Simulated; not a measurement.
Reactions of C2H7NSi, SMILES `CC=N[SiH3]`.

Computed with an electronic-structure code on PBE0-D4/def2-TZVP structures; ΔE is electronic, products minus reactants. CBS: MP2 limit from def2 TZ/QZ plus the TZ coupled-cluster correction, frozen cores. This one scheme is used for every species. Double bonds are as drawn, so ΔE can hold a change between cis and trans. Functionals use def2-TZVPP. B3LYP here is the variant with VWN-RPA as its local correlation; programs differ in this. Elements past krypton have def2 core potentials. For Sb outer-core shells are correlated without core-valence functions, which leaves a few kJ/mol of doubt a bond. One conformer a species, not always the lowest.

| reaction | CCSD(T)/CBS(def2) (kcal/mol) |
| --- | --- |
| `C/C=N\[SiH3]` → `CC[Si]N` | -8.2 |
| `C/C=N\[SiH3]` → `C=NC[SiH3]` | 18.2 |
| `C/C=N\[SiH3]` + `CC[SiH2]F` → `CC[SiH](F)[SiH3]` + `CC=N` | 8.6 |
| `C/C=N\[SiH3]` + `OB(O[SiH3])O[SiH3]` → `[SiH3]OB(O[SiH3])O[SiH3]` + `CC=N` | ? |
| `C/C=N\[SiH3]` + `O/C=C/[SiH2]O` → `O/C=C/[SiH2][SiH3]` + `C/C=N/O` | 71.5 |
| `C/C=N\[SiH3]` → `CN1C[SiH2]1` | ? |
| `C/C=N\[SiH3]` + `O[SiH2][SiH2]O` → `O[SiH2][SiH2]O[SiH3]` + `CC=N` | -17.5 |
| `C/C=N\[SiH3]` + `C=C(F)Cl` → `F/C(Cl)=C\[SiH3]` + `CC=N` | 5.4 |
| `C/C=N\[SiH3]` + HCl → `[SiH3]/N=C/Cl` + CH₄ | -0.4 |
| `C/C=N\[SiH3]` + `[OH][SbH2]` → `[SiH3][O][SbH2]` + `CC=N` | ? |

Fill in the missing values. (An estimate is asked.)

The program gave: `C/C=N\[SiH3]` + `OB(O[SiH3])O[SiH3]` → `[SiH3]OB(O[SiH3])O[SiH3]` + `CC=N`: -17.6 kcal/mol; `C/C=N\[SiH3]` → `CN1C[SiH2]1`: +23.4 kcal/mol; `C/C=N\[SiH3]` + `[OH][SbH2]` → `[SiH3][O][SbH2]` + `CC=N`: -16.7 kcal/mol.

Largest T1 diagnostic: 0.014, for `[OH][SbH2]`.

Wall-clock times of runs on species here (2 to 16 atoms): PBE0-D4/def2-TZVPP single point (21 runs), 0.2 to 5 s each on 2 to 4 threads, plus one NVIDIA H100 GPU for 2 of the runs; PBE0-D4/def2-TZVP vibrational analysis (17 runs), 1.5 s to 4.4 min each on 2 to 4 threads, plus one NVIDIA H100 GPU for 2 of the runs. They ran on various AMD EPYC, Arm Neoverse and Intel Xeon processors (where recorded). Some hosts and some GPUs were shared with other jobs. The program was a development build.
